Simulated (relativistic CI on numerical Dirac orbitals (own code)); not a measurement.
**Electric-dipole lines of Og100+**

Calculated at this level of theory: Dirac-Coulomb-Breit CI, orbitals from a KLI potential per configuration, QED by a radiative potential, unscaled Slater integrals (own radial code, finite nucleus).

CI space (outside the closed core [Ne]): 3s²3p⁶, 3s²3p⁵3d, 3s3p⁶3d, 3s²3p⁵4s, 3s²3p⁵4p, 3s²3p⁵4d, 3s²3p⁵4f, 3s3p⁶4s, 3p⁶3d², 3p⁵3d³, 3p⁵3d²4s, 3p⁵3d²4p, 3p⁵3d²4d, 3p⁵3d²4f. Double excitations out of closed p, d and f shells are left out; levels of such configurations are missing from the list, as are those of other unlisted configurations, and high levels can miss mixing partners.

| λ vac (Å) | Lower | Upper | A (s⁻¹) | gf | Branching (%) |
| --- | --- | --- | --- | --- | --- |
| 1.4736 | 3s²3p⁶ ¹S0 [1] | 3s²3p⁵4d ¹P°1 [31] | 1.59e+15 | 1.55e+00 | 99.8 |
| 1.5237 | 3s²3p⁵3d ³F°2 [10] | 3s²3p⁵4f ³G3 [135] | 1.65e+15 | 4.03e+00 | 93.9 |
| 1.5272 | 3s²3p⁵3d ³P°0 [2] | 3s²3p⁵4f ³D1 [34] | 8.42e+14 | 8.83e-01 | 46.6 |
| 1.5277 | 3s²3p⁵3d ³F°3 [3] | 3s²3p⁵4f ³F3 [37] | 3.32e+14 | 8.14e-01 | 18.9 |
| 1.5287 | 3s²3p⁵3d ³P°1 [4] | 3s²3p⁵4f ³D2 [36] | 1.03e+15 | 1.80e+00 | 57.7 |
| 1.5296 | 3s²3p⁵3d ³D°2 [5] | 3s²3p⁵4f ³F3 [37] | 1.32e+15 | 3.23e+00 | 74.8 |
| 1.5296 | 3s²3p⁵3d ³F°3 [3] | 3s²3p⁵4f ³G4 [35] | 1.64e+15 | 5.19e+00 | 93.8 |
| 1.5305 | 3s²3p⁵3d ³D°2 [5] | 3s²3p⁵4f ³D2 [36] | 5.83e+14 | 1.02e+00 | 32.8 |
| 1.5315 | 3s²3p⁵3d ³P°1 [4] | 3s²3p⁵4f ³D1 [34] | 7.89e+14 | 8.32e-01 | 43.7 |
| 1.5356 | 3s²3p⁵3d ³D°1 [11] | 3s²3p⁵4f ³F2 [136] | 1.47e+15 | 2.60e+00 | 82.7 |
| 1.6377 | 3s²3p⁵3d ³P°2 [14] | 3s²3p⁵4f ³D3 [137] | 1.56e+15 | 4.39e+00 | 95.1 |
| 1.6378 | 3s²3p⁵3d ³F°4 [6] | 3s²3p⁵4f ³F4 [40] | 1.73e+14 | 6.28e-01 | 10.7 |
| 1.6390 | 3s²3p⁵3d ¹D°2 [7] | 3s²3p⁵4f ¹D2 [41] | 2.81e+14 | 5.66e-01 | 17.3 |
| 1.6390 | 3s²3p⁵3d ³F°3 [15] | 3s²3p⁵4f ³G4 [138] | 1.63e+15 | 5.90e+00 | 99.9 |
| 1.6418 | 3s²3p⁵3d ³F°4 [6] | 3s²3p⁵4f ³G5 [38] | 1.63e+15 | 7.23e+00 | 100.0 |
| 1.6422 | 3s²3p⁵3d ¹D°2 [7] | 3s²3p⁵4f ¹F3 [39] | 1.34e+15 | 3.80e+00 | 81.6 |
| 1.6445 | 3s²3p⁵3d ³D°3 [8] | 3s²3p⁵4f ³F4 [40] | 1.45e+15 | 5.29e+00 | 89.3 |
| 1.6463 | 3s²3p⁵3d ³D°3 [8] | 3s²3p⁵4f ¹F3 [39] | 2.92e+14 | 8.30e-01 | 17.7 |
| 1.6548 | 3s²3p⁵3d ¹P°1 [9] | 3s²3p⁵4f ¹D2 [41] | 1.30e+15 | 2.68e+00 | 80.0 |
| 1.9966 | 3s²3p⁶ ¹S0 [1] | 3s²3p⁵4s ¹P°1 [19] | 4.01e+14 | 7.18e-01 | 99.7 |
| 2.1008 | 3s²3p⁵3d ³F°3 [3] | 3s²3p⁵4p ³D2 [21] | 1.65e+14 | 5.46e-01 | 69.4 |
| 2.7324 | 3p⁶3d² ¹G4 [54] | 3p⁵3d³ ¹F°3 [152] | 3.21e+14 | 2.51e+00 | n/a |
| 2.7376 | 3s²3p⁶ ¹S0 [1] | 3s²3p⁵3d ³D°1 [11] | 3.34e+14 | 1.13e+00 | 99.8 |
| 2.7409 | 3p⁶3d² ¹G4 [54] | 3p⁵3d³ ¹G°4 [149] | 3.82e+14 | 3.87e+00 | n/a |
| 2.7473 | 3p⁶3d² ³F4 [80] | 3p⁵3d³ ³G°5 [165] | 3.14e+14 | 3.91e+00 | n/a |
| 2.7877 | 3s²3p⁵3d ¹D°2 [7] | 3s3p⁶3d ¹D2 [17] | 2.19e+14 | 1.28e+00 | 39.4 |
| 2.7952 | 3s²3p⁵4s ³P°2 [18] | 3s3p⁶4s ³S1 [56] | 4.83e+14 | 1.70e+00 | 82.9 |
| 2.7975 | 3s²3p⁵3d ³F°3 [3] | 3s3p⁶3d ³D2 [13] | 3.96e+14 | 2.32e+00 | 70.4 |
| 2.7989 | 3s²3p⁵3d ³F°4 [6] | 3s3p⁶3d ³D3 [16] | 3.64e+14 | 2.99e+00 | 65.1 |
| 2.7998 | 3s²3p⁵3d ³D°3 [8] | 3s3p⁶3d ¹D2 [17] | 1.75e+14 | 1.03e+00 | 31.4 |
| 2.8037 | 3s²3p⁵3d ³D°2 [5] | 3s3p⁶3d ³D2 [13] | 1.38e+14 | 8.15e-01 | 24.6 |
| 2.8069 | 3s²3p⁵3d ³P°1 [4] | 3s3p⁶3d ³D1 [12] | 2.29e+14 | 8.12e-01 | 41.4 |
| 2.8131 | 3s²3p⁵3d ³D°2 [5] | 3s3p⁶3d ³D1 [12] | 2.32e+14 | 8.25e-01 | 41.8 |
| 2.8187 | 3s²3p⁵3d ³D°3 [8] | 3s3p⁶3d ³D3 [16] | 1.52e+14 | 1.26e+00 | 27.1 |
| 2.8337 | 3s²3p⁵3d ¹P°1 [9] | 3s3p⁶3d ¹D2 [17] | 1.61e+14 | 9.68e-01 | 28.9 |
| 6.9685 | 3s²3p⁵4p ³P1 [20] | 3s²3p⁵4d ³D°2 [29] | 3.08e+13 | 1.12e+00 | 48.6 |
| 6.9984 | 3s²3p⁵4p ³P1 [20] | 3s²3p⁵4d ³P°1 [28] | 5.11e+13 | 1.13e+00 | 21.5 |
| 7.0094 | 3s²3p⁵4p ³D2 [21] | 3s²3p⁵4d ³F°3 [27] | 6.10e+13 | 3.15e+00 | 97.4 |
| 7.1559 | 3s²3p⁵4s ³P°2 [18] | 3s²3p⁵4p ³P2 [24] | 3.02e+13 | 1.16e+00 | 19.2 |
| 7.1918 | 3s²3p⁵4s ³P°1 [45] | 3s²3p⁵4p ³D2 [118] | 5.99e+13 | 2.32e+00 | 38.5 |
| 7.1924 | 3s²3p⁵4s ¹P°1 [19] | 3s²3p⁵4p ³P2 [24] | 2.98e+13 | 1.16e+00 | 18.9 |
| 7.2039 | 3s²3p⁵4s ³P°2 [18] | 3s²3p⁵4p ³D3 [22] | 5.98e+13 | 3.25e+00 | 38.9 |
| 7.2404 | 3s²3p⁵4s ¹P°1 [19] | 3s²3p⁵4p ¹P1 [23] | 4.90e+13 | 1.16e+00 | 31.8 |
| 10.270 | 3s²3p⁶ ¹S0 [1] | 3s²3p⁵3d ¹P°1 [9] | 1.28e+13 | 6.08e-01 | 100.0 |
| 25.509 | 3s²3p⁵4p ³D3 [22] | 3s²3p⁵4d ³F°4 [30] | 1.84e+12 | 1.62e+00 | 54.2 |

Terms are leading LS components. Brackets give the number of a level in order of energy, since labels repeat. The list gives strong lines, with weight on those to low levels, without lines whose two gauges differ by over a factor of 2.5, among the lowest 200 of 1380 levels, so that lines to higher ones, which can be the strongest, are missing. Levels whose partners in the same complex of configurations lie outside the list can be far off, and so can their lines. Rates are taken at the computed energies, electric ones in the length gauge.

At this charge energies of transitions that change n are usually good to better than 1 %, and those within a shell (Δn = 0) to a few per cent.

(1) From the table, what is the radiative lifetime of 3s3p⁶3d ¹D2?

Answers

(1) The listed rates from this level add up to about 5.56e+14 s⁻¹, 100 % of its decay; with all channels τ = 1.79e-15 s.

LS names give the leading component of a level, which can be under half, so a name can repeat, a term be missing and a line seem to break the LS rules.

The run behind this took 1.2 s (wall time) on one thread of Intel Xeon Platinum 8375C (Ice Lake). The host was shared, so the time is rough.
